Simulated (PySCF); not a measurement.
**Computed properties of Si(F)(Cl)2(OMe) (CH₃Cl₂FOSi), SMILES CO[Si](Cl)(Cl)F**

Si(F)(Cl)2(OMe) (CH3Cl2FOSi), SMILES CO[Si](F)(Cl)Cl. Geometry optimised at B3LYP-D3(BJ)/def2-SVP. One conformer was computed; it need not be the lowest. All values are computed for the isolated molecule unless a solvent is named; none is compared with measurement here.

**Structure.** All 21 harmonic modes at B3LYP-D3(BJ)/def2-SVP (PySCF) are real, so it is a minimum. With heavy atoms numbered as in [CH3:1][O:2][Si:3]([F:4])([Cl:5])[Cl:6], the shortest bond between them is C1–O2 at 1.419 Å and the longest Si3–Cl6 at 2.051 Å.

**Vibrations.** The strongest infrared lines (harmonic, unscaled, degenerate partners summed) lie at 651 cm⁻¹ (265 km/mol, Si 71 %, Cl 26 %), 1155 cm⁻¹ (245 km/mol, O 37 %, H 30 %, C 29 %), 1213 cm⁻¹ (161 km/mol, H 47 %, O 29 %, C 21 %). The softest mode is at 55 cm⁻¹ and the zero-point energy is 31.0 kcal/mol.

**Electronic structure.** HF/def2-TZVP (PySCF) places the frontier levels at -12.92 and 3.81 eV, a gap of 16.73 eV, and gives a dipole moment of 2.18 D and a mean polarisability of 54.9 bohr³. PBE/def2-TZVP (PySCF) at the same geometry gives -7.58 and -0.90 eV, so its gap is 10.05 eV narrower. An orbital gap is neither the optical nor the fundamental gap.

**Excitations.** TDDFT-PBE0/def2-SVPD (PySCF) has S1 at 7.70 eV (161 nm, f = 0.008, weak); the most intense of the 10 singlets computed lies at 8.77 eV (f = 0.07). T1 (TDA) is at 7.37 eV. TDDFT-PBE/def2-SVPD (PySCF) puts S1 at 6.54 eV. No vertical singlet excitation falls in the visible range (under 3.1 eV).

**NMR.** GIAO shifts at PBE0/pcSseg-1 (PySCF) (non-relativistic, atoms alike by connectivity averaged): ¹³C at 56.6 ppm against TMS; ¹H at 4.1 ppm against TMS; ²⁹Si at -34.5 ppm against TMS; ¹⁹F at -111.8 ppm against CFCl3. Without spin–orbit terms, shifts of atoms bonded to Cl or Br come out too high.

**Solvation.** SMD-B3LYP/6-31G* (PySCF) gives -0.3 kcal/mol in water, -3.7 kcal/mol in tetrahydrofuran, -3.1 kcal/mol in dimethylsulfoxide (1 M in both phases, gas-phase geometry); of these solvents tetrahydrofuran holds the molecule best.
